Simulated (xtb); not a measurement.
xtb input (GFN1-xTB):

```bash
xtb mol.xyz --gfn 1 --sp --chrg 0 --uhf 1
```
mol.xyz:
```
17

C     -2.77088046    -0.52147517    -0.39726479
C     -1.57229449     0.05967061     0.25603450
C     -0.29212937    -0.10046738    -0.56599864
C      0.94713321     0.44985907     0.12188031
C      2.18495583     0.36143217    -0.75963431
O      1.12232143    -0.30253991     1.32834745
H     -3.76666002    -0.21408892    -0.10888405
H     -2.67936964    -1.36512490    -1.06908985
H     -1.40705397    -0.40814687     1.23773588
H     -1.74126359     1.12162099     0.47210711
H     -0.40965414     0.40434291    -1.52867640
H     -0.12371593    -1.16097177    -0.77907123
H      0.76532595     1.50355441     0.37917854
H      3.06465689     0.74861962    -0.23894815
H      2.05575464     0.94628371    -1.67265712
H      2.38013377    -0.67678707    -1.03485562
H      1.90256626     0.02690149     1.78627883
```

Output:

```
-----------------------------------------------------------
     |                   =====================                   |
     |                           x T B                           |
     |                   =====================                   |
     |                         S. Grimme                         |
     |          Mulliken Center for Theoretical Chemistry        |
     |                    University of Bonn                     |
      -----------------------------------------------------------

   xtb is free software: you can redistribute it and/or modify it under
   the terms of the GNU Lesser General Public License as published by
   the Free Software Foundation, either version 3 of the License, or
   (at your option) any later version.

   xtb is distributed in the hope that it will be useful,
   but WITHOUT ANY WARRANTY; without even the implied warranty of
   MERCHANTABILITY or FITNESS FOR A PARTICULAR PURPOSE.  See the
   GNU Lesser General Public License for more details.

   Cite this work as:
   * C. Bannwarth, E. Caldeweyher, S. Ehlert, A. Hansen, P. Pracht,
     J. Seibert, S. Spicher, S. Grimme, WIREs Comput. Mol. Sci., 2020, 11,
     e01493. DOI: 10.1002/wcms.1493

   for GFN2-xTB:
   * C. Bannwarth, S. Ehlert and S. Grimme., J. Chem. Theory Comput., 2019,
     15, 1652-1671. DOI: 10.1021/acs.jctc.8b01176
   for GFN1-xTB:
   * S. Grimme, C. Bannwarth, P. Shushkov, J. Chem. Theory Comput., 2017,
     13, 1989-2009. DOI: 10.1021/acs.jctc.7b00118
   for GFN0-xTB:
   * P. Pracht, E. Caldeweyher, S. Ehlert, S. Grimme, ChemRxiv, 2019, preprint.
     DOI: 10.26434/chemrxiv.8326202.v1
   for GFN-FF:
   * S. Spicher and S. Grimme, Angew. Chem. Int. Ed., 2020, 59, 15665-15673.
     DOI: 10.1002/anie.202004239

   for ALPB and GBSA implicit solvation:
   * S. Ehlert, M. Stahn, S. Spicher, S. Grimme, J. Chem. Theory Comput.,
     2021, 17, 4250-4261. DOI: 10.1021/acs.jctc.1c00471

   for ddCOSMO and CPCM-X implicit solvation:
   * M. Stahn, S. Ehlert, S. Grimme, J. Phys. Chem. A,
     2023, XX, XXXX-XXXX. DOI: 10.1021/acs.jpca.3c04382

   for DFT-D4:
   * E. Caldeweyher, C. Bannwarth and S. Grimme, J. Chem. Phys., 2017,
     147, 034112. DOI: 10.1063/1.4993215
   * E. Caldeweyher, S. Ehlert, A. Hansen, H. Neugebauer, S. Spicher,
     C. Bannwarth and S. Grimme, J. Chem. Phys., 2019, 150, 154122.
     DOI: 10.1063/1.5090222
   * E. Caldeweyher, J.-M. Mewes, S. Ehlert and S. Grimme, Phys. Chem. Chem. Phys.
     2020, 22, 8499-8512. DOI: 10.1039/D0CP00502A

   for sTDA-xTB:
   * S. Grimme and C. Bannwarth, J. Chem. Phys., 2016, 145, 054103.
     DOI: 10.1063/1.4959605

   in the mass-spec context:
   * V. Asgeirsson, C. Bauer and S. Grimme, Chem. Sci., 2017, 8, 4879.
[...]
         :: dispersion energy         -0.005720093767 Eh    ::
         :: halogen bond corr.         0.000000000000 Eh    ::
         :: add. restraining           0.000000000000 Eh    ::
         :: total charge               0.000000000000 e     ::
         :::::::::::::::::::::::::::::::::::::::::::::::::::::

           -------------------------------------------------
          |                Property Printout                |
           -------------------------------------------------

    * Orbital Energies and Occupations

         #    Occupation            Energy/Eh            Energy/eV
      -------------------------------------------------------------
         1        2.0000           -0.7707150             -20.9722
       ...           ...                  ...                  ...
         7        2.0000           -0.5915019             -16.0956
         8        2.0000           -0.5663438             -15.4110
         9        2.0000           -0.5558397             -15.1252
        10        2.0000           -0.5411920             -14.7266
        11        2.0000           -0.5234836             -14.2447
        12        2.0000           -0.5178734             -14.0921
        13        2.0000           -0.5149985             -14.0138
        14        2.0000           -0.5020821             -13.6623
        15        2.0000           -0.4843010             -13.1785
        16        2.0000           -0.4756459             -12.9430
        17        2.0000           -0.4682153             -12.7408
        18        2.0000           -0.4533761             -12.3370
        19        1.0000           -0.3377061              -9.1895 (HOMO)
        20                         -0.1331127              -3.6222 (LUMO)
        21                         -0.1234951              -3.3605
        22                         -0.1065881              -2.9004
        23                         -0.0964381              -2.6242
        24                         -0.0950108              -2.5854
        25                         -0.0861015              -2.3429
        26                         -0.0654709              -1.7816
        27                         -0.0603540              -1.6423
        28                         -0.0560010              -1.5239
        29                         -0.0397723              -1.0823
        30                         -0.0330958              -0.9006
       ...                                ...                  ...
        46                          0.4572586              12.4426
      -------------------------------------------------------------
                  HL-Gap            0.2045934 Eh            5.5673 eV
             Fermi-level           -0.3154753 Eh           -8.5845 eV

  Mulliken/CM5 charges         n(s)   n(p)   n(d)
     1C    -0.11625 -0.22261   1.067  3.049  0.000
     2C    -0.01889 -0.12520   1.023  2.996  0.000
     3C    -0.05332 -0.15905   1.033  3.020  0.000
     4C     0.22461  0.17480   1.015  2.761  0.000
     5C    -0.11190 -0.25903   1.018  3.094  0.000
     6O    -0.57309 -0.78737   1.697  4.876  0.000
     7H     0.03085  0.08256   0.969  0.000  0.000
     8H     0.03012  0.08243   0.970  0.000  0.000
     9H     0.05807  0.11607   0.942  0.000  0.000
    10H     0.02511  0.08038   0.975  0.000  0.000
    11H     0.02004  0.07651   0.980  0.000  0.000
    12H     0.03781  0.09651   0.962  0.000  0.000
    13H     0.00674  0.07190   0.993  0.000  0.000
    14H     0.03036  0.08343   0.970  0.000  0.000
    15H     0.03245  0.08446   0.968  0.000  0.000
    16H     0.04110  0.09508   0.959  0.000  0.000
    17H     0.33619  0.50911   0.664  0.000  0.000

Wiberg/Mayer (AO) data.
largest (>0.10) Wiberg bond orders for each atom

 ---------------------------------------------------------------------------
     #   Z sym  total        # sym  WBO       # sym  WBO       # sym  WBO
 ---------------------------------------------------------------------------
     1   6 C    3.188 --     2 C    1.100     8 H    0.988     7 H    0.987
     2   6 C    3.998 --     1 C    1.100     3 C    0.994    10 H    0.962
                             9 H    0.925
     3   6 C    3.996 --     4 C    0.996     2 C    0.994    11 H    0.979
                            12 H    0.977
     4   6 C    3.919 --     5 C    1.001     3 C    0.996    13 H    0.969
                             6 O    0.942
     5   6 C    3.996 --     4 C    1.001    16 H    0.985    15 H    0.985
                            14 H    0.985
     6   8 O    1.909 --     4 C    0.942    17 H    0.883
     7   1 H    1.005 --     1 C    0.987
     8   1 H    1.003 --     1 C    0.988
     9   1 H    1.011 --     2 C    0.925
    10   1 H    1.009 --     2 C    0.962
    11   1 H    1.009 --     3 C    0.979
    12   1 H    1.006 --     3 C    0.977
    13   1 H    1.011 --     4 C    0.969
    14   1 H    1.006 --     5 C    0.985
    15   1 H    1.005 --     5 C    0.985
    16   1 H    1.006 --     5 C    0.985
    17   1 H    0.899 --     6 O    0.883
 ---------------------------------------------------------------------------

Topologies differ in total number of bonds
Writing topology from bond orders to xtbtopo.mol

 dipole moment from electron density (au)
     X       Y       Z
   0.7750   0.7108  -0.0973  total (Debye):    2.684

           -------------------------------------------------
          | TOTAL ENERGY              -21.128527810763 Eh   |
          | GRADIENT NORM               0.024481030711 Eh/α |
          | HOMO-LUMO GAP               5.567270946178 eV   |
           -------------------------------------------------

------------------------------------------------------------------------
------------------------------------------------------------------------
 total:
Note: The following floating-point exceptions are signalling: IEEE_DENORMAL
normal termination of xtb
 SCF:
```
